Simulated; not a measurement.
`BC(=O)C=S` + NH₃ → `BC(N)=O` + `C=S`  (substitution at a C–C bond)

Program: an electronic-structure code. Geometries: PBE0-D4/def2-TZVP. ΔE: electronic, gas phase. CBS: MP2 limit from def2 TZ/QZ plus the TZ coupled-cluster correction, frozen cores. This one scheme is used for every species. Functionals use def2-TZVPP. Each species was taken in one conformer, which may not be the lowest. Close contacts that the SMILES don't draw, and that count in the energies: O···B 1.72 Å in `BC(=O)C=S`; O···B 1.68 Å in `BC(N)=O`.

```csv
level,ΔE (eV)
B97M-V,-0.73
r2SCAN0-D4,-0.84
```

(1) What does CCSD(T)/CBS give? (An estimate is asked.)

Largest T1 diagnostic among the species: 0.019.

Results:

(1) The program gave: -0.71 eV. The listed levels differ from it by -0.02, -0.13 eV.

From PBE to PBE0 (25 % exact exchange), in def2-TZVPP and without D4, ΔE moves by −0.09 eV. In def2-TZVPP, CCSD(T) changes the Hartree–Fock value by +0.24 eV (the triples alone add +0.04 eV) and MP2 changes it by +0.27 eV. The D4 term adds +0.04 eV with B3LYP and +0.03 eV with PBE0; it sums over pairs of atoms, weighted by their polarisabilities, and B3LYP, whose exchange is more repulsive, gets the larger term.

B3LYP here is the variant with VWN-RPA as its local correlation; programs differ in this.

CCSD(T)/CBS has its own doubt, a few kJ/mol and more with outer-core shells, so smaller differences from it don't rank the levels.

Wall times of runs on species here (4 to 8 atoms): PBE0-D4/def2-TZVPP single point (4 runs), 0.46 to 2.9 s each; B97M-V/def2-TZVPP single point (4 runs), 1.2 to 8.5 s each; PBE0-D4/def2-TZVP relaxation (4 runs), 2.4 to 44 s each; PBE0-D4/def2-TZVP vibrational analysis (4 runs), 7.5 s to 2 min each. They ran on 2 threads of various AMD EPYC and Arm Neoverse processors. The hosts were shared, so the times are rough. The program was a development build.
